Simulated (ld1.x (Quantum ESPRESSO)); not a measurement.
## Which change was made? (At, RRKJ)

- Element: astatine (At)
- Generator: ld1.x (Quantum ESPRESSO) 7.5
- Type: norm-conserving RRKJ (Kleinman–Bylander form)
- Functional: PBE
- Relativity: scalar-relativistic
- Frozen core: [Xe] 4f14
- Valence charge: 17
- Reference configuration: 5d10 6s2 6p5
- Partial waves: 6p (bound): rc 1.70 bohr; 5d (bound): rc 1.40 bohr; 6s (bound): rc 1.75 bohr
- Local potential: the s channel
- Core correction: a·sin(br)/r model core, default radius (core density twice the valence density)

Cutoffs, loose and tight: the cutoffs (Ry, on a coarse ladder) from which the occupation-weighted sum of valence levels, in a spherical-Bessel basis at the reference potential, stays within 10 and 1 mRy of its value at 400 Ry. They do not see the model core or the augmentation charge, which bear on the density cutoff. Test errors are all-electron minus pseudo excitation energies from the reference, over the configurations 5d10 6s2 6p4; 5d10 6s2 6p3; 5d10 6s2 6p2; 5d10 6s2 6p5.3; 5d9 6s2 6p5; 5d10 6s1 6p6; 5d10 6s2 6p1; variants that change the core or the reference have their own tests.

The base gives: outcome: generated; cutoff, loose: 80 Ry; cutoff, tight: 140 Ry; bound ghosts: none; largest test error (meV): -154.

Problem. After one change the result is: outcome: generated; cutoff, loose: 70 Ry; cutoff, tight: 140 Ry; bound ghosts: d; largest test error (meV): -143. Which change was it?
A. type TM semilocal
B. wave 5d (bound): rc 1.40 bohr becomes 5d (bound): rc 1.16 bohr
C. core [Xe] 4f14 5d10, valence charge 7; reference 6s2 6p3; waves now 6p (bound): rc 1.65 bohr; 6s (bound): rc 1.45 bohr; core correction Bessel-smoothed model core, default radius (core density twice the valence density)

Solution. C. The others give: type TM semilocal → outcome: generated; cutoff, loose: 70 Ry; cutoff, tight: 120 Ry; bound ghosts: none; largest test error (meV): +23 | wave 5d (bound): rc 1.40 bohr becomes 5d (bound): rc 1.16 bohr → outcome: generated; cutoff, loose: 140 Ry; cutoff, tight: 200 Ry; bound ghosts: none; largest test error (meV): -152.

Cost: 4 timed runs behind this took 3.2 to 5.4 s of wall time each, on one thread (processor not recorded).
